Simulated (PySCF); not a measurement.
**Why did this PySCF run fail?**

```python
from pyscf import gto, scf, mp

mol = gto.M(
    atom='In 0 0 0; I 0 0 2.43',
    basis='def2-svp',
    ecp={'In': 'def2-svp', 'I': 'def2-svp'},
    charge=0,
    spin=0,
    verbose=4,
)
mf = scf.RHF(mol)
mf = mf.density_fit(auxbasis='cc-pvdz-jkfit')
mf.kernel()
mp.MP2(mf, frozen=8).kernel()
mf.dip_moment()
print('orbital energies (hartree):', mf.mo_energy[..., max(0, mol.nelec[1]-3):mol.nelec[0]+3].round(4))
```

```bash
$ python input.py
```

The log, shortened:

```
[earlier lines left out]
  File "pyscf/scf/hf.py", line 2176, in get_veff
    vj, vk = self.get_jk(mol, dm, hermi)
             ^^^^^^^^^^^^^^^^^^^^^^^^^^^
  File "pyscf/df/df_jk.py", line 175, in get_jk
    vj, vk = self.with_df.get_jk(dm, hermi, with_j, with_dfk,
             ^^^^^^^^^^^^^^^^^^^^^^^^^^^^^^^^^^^^^^^^^^^^^^^^
  File "pyscf/df/df.py", line 263, in get_jk
    return df_jk.get_jk(self, dm, hermi, with_j, with_k, direct_scf_tol)
           ^^^^^^^^^^^^^^^^^^^^^^^^^^^^^^^^^^^^^^^^^^^^^^^^^^^^^^^^^^^^^
  File "pyscf/df/df_jk.py", line 362, in get_jk
    for eri1 in dfobj.loop(blksize):
                ^^^^^^^^^^^^^^^^^^^
  File "pyscf/df/df.py", line 216, in loop
    self.build()
  File "pyscf/df/df.py", line 158, in build
    auxmol = self.auxmol = addons.make_auxmol(self.mol, self.auxbasis)
                           ^^^^^^^^^^^^^^^^^^^^^^^^^^^^^^^^^^^^^^^^^^^
  File "pyscf/df/addons.py", line 276, in make_auxmol
    pmol._basis = pmol.format_basis(_basis)
                  ^^^^^^^^^^^^^^^^^^^^^^^^^
  File "pyscf/gto/mole.py", line 458, in format_basis
    _basis = basis_converter(symb, atom_basis)
             ^^^^^^^^^^^^^^^^^^^^^^^^^^^^^^^^^
  File "pyscf/gto/mole.py", line 493, in converter
    _basis = load(raw_basis, _std_symbol_without_ghost(symb))
             ^^^^^^^^^^^^^^^^^^^^^^^^^^^^^^^^^^^^^^^^^^^^^^^^
  File "pyscf/gto/mole.py", line 486, in load
    _basis = basis.load(basis_name, symb)
             ^^^^^^^^^^^^^^^^^^^^^^^^^^^^
  File "pyscf/gto/basis/__init__.py", line 740, in load
    raise BasisNotFoundError(
pyscf.lib.exceptions.BasisNotFoundError: Basis set not found for I in cc-pvdz-jkfit
```

Which setting is at fault, why, and what does a mended input give?

The density fitting (cc-pvdz-jkfit): this auxiliary basis does not cover every element. With this edit
```diff
- mf = mf.density_fit(auxbasis='cc-pvdz-jkfit')
```
the run finishes: E(SCF) = -485.920955 Eh, 10 cycles, E(MP2) − E(SCF) = -0.18293 Eh, μz(SCF) = -0.99 D.

Stability towards an unrestricted solution was not tested. The bond length is a typed value, not an optimised one.
